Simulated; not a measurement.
Results of a calculation; reference values are marked as such.
All-electron atom: Ra IV in [Hg] 6p5 (the NIST ground configuration).

Level of theory: Dirac Kohn-Sham, PW91, spin-unpolarised, spherical densities, finite nucleus; open shells are shared between the two j in proportion to 2j + 1; Fermi nuclear charge, rms radius 5.7211 fm (a radial shooting solver on a logarithmic mesh with Libxc functionals).

Energy parts (eV):
part                       energy
total                  -681346.61
kinetic                 815261.92
electron-nucleus      -1739616.11
Hartree                 255061.22
exchange-correlation    -12053.63

Orbitals (lengths in bohr, moments of r in powers of bohr):
| orbital | occ. | eigenvalue (eV) | <r^2> | <1/r> |
|---|---|---|---|---|
| 1s1/2 | 2 | -103932.6 | 0.0002965 | 113.4 |
| 2s1/2 | 2 | -19102.87 | 0.004399 | 28.42 |
| 2p1/2 | 2 | -18408.95 | 0.003055 | 28.39 |
| 2p3/2 | 4 | -15333.24 | 0.004226 | 21.65 |
| 3s1/2 | 2 | -4756.237 | 0.02844 | 10.38 |
| 3p1/2 | 2 | -4437.923 | 0.02565 | 10.30 |
| 3p3/2 | 4 | -3737.843 | 0.03185 | 8.524 |
| 3d3/2 | 4 | -3219.938 | 0.02404 | 8.426 |
| 3d5/2 | 6 | -3074.737 | 0.02570 | 8.052 |
| 4s1/2 | 2 | -1185.088 | 0.1335 | 4.439 |
| 4p1/2 | 2 | -1043.096 | 0.1340 | 4.331 |
| 4p3/2 | 4 | -864.8487 | 0.1628 | 3.719 |
| 4d3/2 | 4 | -634.8381 | 0.1647 | 3.534 |
| 4d5/2 | 6 | -601.7221 | 0.1741 | 3.402 |
| 4f5/2 | 6 | -300.6492 | 0.1748 | 3.112 |
| 4f7/2 | 8 | -292.4150 | 0.1798 | 3.063 |
| 5s1/2 | 2 | -265.7015 | 0.5998 | 1.927 |
| 5p1/2 | 2 | -212.7876 | 0.6623 | 1.814 |
| 5p3/2 | 4 | -173.6263 | 0.8092 | 1.590 |
| 5d3/2 | 4 | -96.5706 | 1.086 | 1.355 |
| 5d5/2 | 6 | -90.9919 | 1.156 | 1.307 |
| 5f5/2 | 0 | -18.7220 | 4.329 | 0.7068 |
| 5f7/2 | 0 | -18.3361 | 4.526 | 0.6902 |
| 6s1/2 | 2 | -58.1825 | 3.031 | 0.7986 |
| 6p1/2 | 1.66667 | -43.6728 | 3.822 | 0.7046 |
| 6p3/2 | 3.33333 | -37.4153 | 4.729 | 0.6229 |
| 6d3/2 | 0 | -20.5185 | 8.875 | 0.4495 |
| 6d5/2 | 0 | -19.9254 | 9.363 | 0.4366 |
| 7s1/2 | 0 | -19.8662 | 14.20 | 0.3564 |
| 7p1/2 | 0 | -15.8959 | 18.12 | 0.3158 |

The highest occupied level is 6p3/2 at -37.415 eV. The electron density at the nucleus is 4.434e+06 e/bohr^3.

Timing: the run behind this took 0.28 s of wall time on one thread of Arm Neoverse N1. The host was shared with other jobs, which can slow a run.
